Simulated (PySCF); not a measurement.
`C#[C][Sn]([CH3])([CH3])[CH3]`, C₅H₁₀Sn: shieldings with and without spin–orbit coupling

Cartesian coordinates in Å; atom numbers follow the order of the lines, from 1:
```xyz
16

Sn   -0.002   -0.001   -0.074
C     0.024   -0.012    2.037
C     0.025   -0.022    3.256
H     0.025   -0.030    4.331
C     2.041   -0.008   -0.734
H     2.088   -0.110   -1.828
H     2.577   -0.850   -0.274
H     2.538    0.928   -0.442
C    -1.023    1.786   -0.688
H    -0.988    1.887   -1.783
H    -0.543    2.663   -0.233
H    -2.074    1.751   -0.367
C    -1.043   -1.771   -0.702
H    -2.050   -1.789   -0.262
H    -0.497   -2.665   -0.371
H    -1.133   -1.792   -1.798
```

[PySCF integrals, density fitting: GIAO shieldings; PBE0/pcSseg-1 (x2c-TZVPall-2c with s functions decontracted on Sn), gas phase, Gaussian nuclear model, structure from PBE0-D3(BJ)/def2-SVP]

Equivalent atoms are averaged.

Isotropic shieldings, spin-free X2C:
```tsv
atoms	σ (ppm)
Sn1	2612
C2	92.0
C3	80.9
C5/C9/C13	191.2
H4	29.30
H6/H7/H8/H10/H11/H12/H14/H15/H16	31.08
```

Task: Give the shieldings of the two-component calculation and the changes.

Result: 
```json
{"atoms": "Sn1", "place against the nearest atom past Zn": "itself", "spin change": "+823", "σ, full (ppm)": "3435"}
{"atoms": "C2", "place against the nearest atom past Zn": "bonded", "spin change": "+1.5", "σ, full (ppm)": "93.6"}
{"atoms": "C3", "place against the nearest atom past Zn": "2 bonds away", "spin change": "-0.4", "σ, full (ppm)": "80.5"}
{"atoms": "C5/C9/C13", "place against the nearest atom past Zn": "bonded", "spin change": "+1.0", "σ, full (ppm)": "192.2"}
{"atoms": "H4", "place against the nearest atom past Zn": "3 bonds away", "spin change": "+0.08", "σ, full (ppm)": "29.38"}
{"atoms": "H6/H7/H8/H10/H11/H12/H14/H15/H16", "place against the nearest atom past Zn": "2 bonds away", "spin change": "-0.13", "σ, full (ppm)": "30.95"}
```

Spin change: spin–orbit X2C less spin-free X2C; at a heavy nucleus it also holds the spin-dependent field terms, which shield all compounds of the element alike (a few ppm at F already). Among H and C the largest spin change is at C2 (bonded): shielded by 1.5 ppm, so its chemical shift falls against a spin-free estimate.

Task: How much does spin–orbit coupling lower the total energy, and what happens to the HOMO–LUMO gap?

Result: With screened-nuclear spin–orbit coupling the energy falls by 22.5 eV, nearly all of it in the cores of the heavy atoms; the gap goes from 8.14 to 8.10 eV.

Timing: of two timed runs behind this (inputs of 16 atoms), the shorter took 64 s of wall time and the longer 2.9 min, on one thread of Intel Xeon Platinum 8488C. The hosts were shared with other jobs.
